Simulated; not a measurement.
Results of a calculation; reference values are marked as such.
Np IV, configuration [Rn] 5f4. Level of theory: scalar-relativistic Kohn-Sham, LDA (Slater exchange, Perdew-Wang correlation), spin-unpolarised, spherical densities, finite nucleus; Fermi nuclear charge, rms radius 5.7436 fm (a radial shooting solver on a logarithmic mesh with Libxc functionals).

Local quantities along the radius. ELF = 1/(1 + alpha^2) is the electron localisation function; alpha = (tau - tau_W)/tau_unif compares the Pauli kinetic energy density with that of the uniform gas; 4 pi r^2 rho is in e/bohr. tau is taken from the large components.

r (bohr),ELF,alpha,4 pi r^2 rho
0.001297,0.999,0.02387,32.31
0.001744,0.999,0.02882,45.92
0.002326,0.999,0.03639,62.82
0.003128,0.998,0.04937,83.38
0.004205,0.995,0.07286,105.1
0.005608,0.986,0.1176,123.4
0.00754,0.955,0.2169,133.9
0.01014,0.833,0.4473,132.4
0.01352,0.547,0.9100,122.9
0.01818,0.341,1.391,118.8
0.02444,0.438,1.134,136.5
0.0326,0.677,0.6902,169.1
0.04383,0.733,0.6038,182.7
0.05892,0.498,1.004,158.6
0.07859,0.362,1.328,146.4
0.1057,0.631,0.7647,172.8
0.1421,0.654,0.7272,159.0
0.1895,0.318,1.465,111.8
0.2547,0.565,0.8780,122.3
0.3425,0.700,0.6549,112.8
0.4568,0.371,1.301,59.55
0.6142,0.480,1.040,41.34
0.8257,0.613,0.7941,31.77
1.101,0.389,1.254,17.78
1.481,0.519,0.9627,10.86
1.991,0.590,0.8334,5.329
2.655,0.266,1.659,1.410
3.57,0.017,7.638,0.1543
4.799,0.000,79.77,0.006324

On this mesh the ELF has minima near r = 0.018, 0.079, 0.19, 0.53, 1.1 bohr, which separate the shells, and maxima near 0.038 (0.74), 0.12 (0.70), 0.34 (0.70), 0.71 (0.63), 1.7 (0.60).

Cost: the run behind this took 0.16 s (wall time) on one thread of Arm Neoverse V2. The host was shared with other jobs, which can slow a run.
